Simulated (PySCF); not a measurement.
Intended: C2H5BrFNSi (SMILES C=C[Si](N)(F)Br), singlet, geometry from GFN2-xTB, CASSCF(8,7)/STO-3G (PySCF).

PySCF was given this input:
```python
from pyscf import gto, scf, mcscf
import numpy

mol = gto.M(
    atom='''
C    -2.725917   -0.591157   -0.972009
C    -1.581191   -1.175312   -0.656607
Si    0.072360   -0.309747   -0.637168
N     0.171275    0.952844   -1.775109
F     1.204517   -1.446888   -0.819549
Br    0.573427    0.619356    1.300164
H    -2.773847    0.448972   -1.250647
H    -3.663607   -1.124111   -0.965636
H    -1.583735   -2.221226   -0.376479
H     0.853480    1.687343   -1.690192
H    -0.112219    0.818913   -2.729038
''',
    basis='sto-3g',
    charge=0,
    spin=0,
    verbose=4,
)

mf = scf.RHF(mol)
mf.kernel()
mc = mcscf.CASSCF(mf, 7, 9)
mc.fix_spin_(ss=0.0)
mc.kernel()
occ = numpy.linalg.eigvalsh(mc.fcisolver.make_rdm1(mc.ci, mc.ncas, mc.nelecas))[::-1]
ss = mc.fcisolver.spin_square(mc.ci, mc.ncas, mc.nelecas)[0]
print('natural occupations', occ.round(4), ' <S^2>', round(ss, 4))
```

It wrote (shortened):

```
initial guess = minao
damping factor = 0
level_shift factor = 0
DIIS = <class 'pyscf.scf.diis.CDIIS'>
diis_start_cycle = 1
diis_space = 8
diis_damp = 0
SCF conv_tol = 1e-09
SCF conv_tol_grad = None
SCF max_cycles = 50
direct_scf = True
direct_scf_tol = 1e-13
Set gradient conv threshold to 3.16228e-05
Initial guess from minao.
init E= -3056.72835192636
  HOMO = -0.350671075596611  LUMO = 0.00831367201574307  gap/eV = 9.76847
cycle= 1 E= -3059.70412852673  delta_E= -2.98  |g|= 0.485  |ddm|= 4.09
  HOMO = -0.248853471104946  LUMO = 0.230542816324868  gap/eV = 13.04504
cycle= 2 E= -3059.82258825986  delta_E= -0.118  |g|= 0.107  |ddm|= 1.06
  HOMO = -0.290712015185733  LUMO = 0.272320450362639  gap/eV = 15.32089
cycle= 3 E= -3059.82849221434  delta_E= -0.0059  |g|= 0.0301  |ddm|= 0.22
  HOMO = -0.307914917695132  LUMO = 0.270898655123587  gap/eV = 15.75032
cycle= 4 E= -3059.82919857697  delta_E= -0.000706  |g|= 0.00648  |ddm|= 0.0944
  HOMO = -0.307731617191479  LUMO = 0.270847801985197  gap/eV = 15.74395
cycle= 5 E= -3059.82922785593  delta_E= -2.93e-05  |g|= 0.00207  |ddm|= 0.0186
  HOMO = -0.307685159833999  LUMO = 0.27113845930258  gap/eV = 15.75059
cycle= 6 E= -3059.8292308869  delta_E= -3.03e-06  |g|= 0.000909  |ddm|= 0.00518
  HOMO = -0.307791639992669  LUMO = 0.271179506406352  gap/eV = 15.75461
cycle= 7 E= -3059.82923126927  delta_E= -3.82e-07  |g|= 0.00019  |ddm|= 0.00203
  HOMO = -0.307797317446161  LUMO = 0.271160915933835  gap/eV = 15.75426
cycle= 8 E= -3059.82923129387  delta_E= -2.46e-08  |g|= 6.5e-05  |ddm|= 0.000481
  HOMO = -0.307799115293599  LUMO = 0.271161568827022  gap/eV = 15.75432
cycle= 9 E= -3059.82923129641  delta_E= -2.54e-09  |g|= 1.06e-05  |ddm|= 0.000174
  HOMO = -0.307800517774419  LUMO = 0.271161841555754  gap/eV = 15.75437
cycle= 10 E= -3059.8292312965  delta_E= -8.96e-11  |g|= 1.78e-06  |ddm|= 3.19e-05
  HOMO = -0.307800931872687  LUMO = 0.271161860273414  gap/eV = 15.75438
Extra cycle  E= -3059.82923129649  delta_E= 9.09e-13  |g|= 6.8e-07  |ddm|= 4.14e-06
converged SCF energy = -3059.82923129649
Traceback (most recent call last):
  File "input.py", line 28, in <module>
  File "site-packages/pyscf/mcscf/mc1step.py", line 870, in kernel
  File "site-packages/pyscf/mcscf/casci.py", line 875, in check_sanity
  File "site-packages/pyscf/mcscf/casci.py", line 825, in ncore
AssertionError
```

Task: Diagnose this run.

Result: The active electrons leave an odd number for the core. The run stops with an error: `AssertionError`. Mend: 8 active electrons.
```diff
 mf.kernel()
-mc = mcscf.CASSCF(mf, 7, 9)
+mc = mcscf.CASSCF(mf, 7, 8)
 mc.fix_spin_(ss=0.0)
```
The mended run converges to -3059.89881 Eh.
